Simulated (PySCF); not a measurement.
Isomers of C5H9NOSi. Level of theory: PBE0-D3(BJ)/def2-SVP geometry optimisation, gas phase in PySCF. Energies are electronic, without zero-point or thermal terms, for one conformer each. No frequencies were run at this level. Point groups hold within 0.08 Å.

**Question.** Rank from lowest to highest electronic energy at this level (kcal/mol).
A. `[CH3:1][n:2]1[cH:3][cH:4][cH:5][c:6]1[O:7][SiH3:8]` with C5–C6–O7–Si8 1°
B. `[N:1]#[C:2][C@@H:3]1[CH2:4][O:5][CH2:6][CH2:7][SiH2:8]1` with C2–C3–C4–O5 179°, C3–C4–O5–C6 74°, C4–O5–C6–C7 -74°, O5–C6–C7–Si8 56°
C. `[N:1]#[C:2][C@@H:3]1[CH2:4][SiH2:5][CH2:6][CH2:7][O:8]1` with C2–C3–C4–Si5 -176°, C3–C4–Si5–C6 39°, C4–Si5–C6–C7 -40°, Si5–C6–C7–O8 56°
D. `[CH3:1][Si@@H:2]1[CH2:3][CH2:4][C@H:5]([C:6]#[N:7])[O:8]1` with C1–Si2–C3–C4 -132°, Si2–C3–C4–C5 33°, C3–C4–C5–C6 79°, C4–C5–O8–Si2 30°
E. `[CH3:1][O:2][SiH2:3][n:4]1[cH:5][cH:6][cH:7][cH:8]1` with C1–O2–Si3–N4 56°, O2–Si3–N4–C5 71°
F. `[CH3:1][C@:2]1([C:3]#[N:4])[CH2:5][CH2:6][SiH2:7][O:8]1` with C1–C2–C5–C6 -162°, C2–C5–C6–Si7 35°, C5–C6–Si7–O8 -18°, C6–Si7–O8–C2 -5°

**Answer.** E (0.0), D (6.4), F (13.8), A (15.7), B (37.8), C (41.5).

As drawn, the lowest has an aromatic ring and an Si–O bond, which the highest lacks; the highest has a C≡N group and an Si–C bond, which the lowest lacks. Neighbours under 2.5 kcal/mol apart (C[C@]1(C#N)CC[SiH2]O1 and Cn1cccc1O[SiH3]) can change places with a better method, another conformer or zero-point energy.

| SMILES | E (Eh) | E rel (kcal/mol) | dipole (D) | point group | A, B, C (MHz) |
| --- | --- | --- | --- | --- | --- |
| CO[SiH2]n1cccc1 | -614.63998 | 0.0 | 1.26 | C1 | 3554, 1075, 1032 |
| C[Si@@H]1CC[C@H](C#N)O1 | -614.62980 | 6.4 | 3.47 | C1 | 2454, 1487, 1221 |
| C[C@]1(C#N)CC[SiH2]O1 | -614.61801 | 13.8 | 3.86 | C1 | 2497, 1480, 1346 |
| Cn1cccc1O[SiH3] | -614.61490 | 15.7 | 1.52 | – | 3298, 1227, 909.4 |
| N#C[C@@H]1COCC[SiH2]1 | -614.57977 | 37.8 | 4.28 | C1 | 3030, 1304, 974.2 |
| N#C[C@@H]1C[SiH2]CCO1 | -614.57387 | 41.5 | 4.58 | C1 | 3356, 1190, 929.3 |

**Question.** How do the relative energies change in single points at wB97X-D/def2-SVPD (no added dispersion term) on the same geometries?

**Answer.** 
```tsv
SMILES	PBE0-D3(BJ)/def2-SVP (kcal/mol)	wB97X-D/def2-SVPD (kcal/mol)	shift
CO[SiH2]n1cccc1	0.0	0.0	0.0
C[Si@@H]1CC[C@H](C#N)O1	6.4	5.5	-0.9
C[C@]1(C#N)CC[SiH2]O1	13.8	13.3	-0.5
Cn1cccc1O[SiH3]	15.7	17.7	+2.0
N#C[C@@H]1COCC[SiH2]1	37.8	37.0	-0.8
N#C[C@@H]1C[SiH2]CCO1	41.5	40.8	-0.7
```

Each column counts from its own lowest isomer. The order is unchanged; the largest shift is 2.0 kcal/mol.

Wall time of the runs with 17 atoms in the input: TDDFT wB97X-D/def2-SVPD (6 runs), 81 s to 2.8 min each; PBE0-D3(BJ)/def2-SVP geometry optimisation (6 runs), 56 s to 8.3 min each. They ran on one thread of Intel Xeon at 2.5 GHz (where recorded). Each time covers all that its run computed. Some hosts were shared with other jobs.
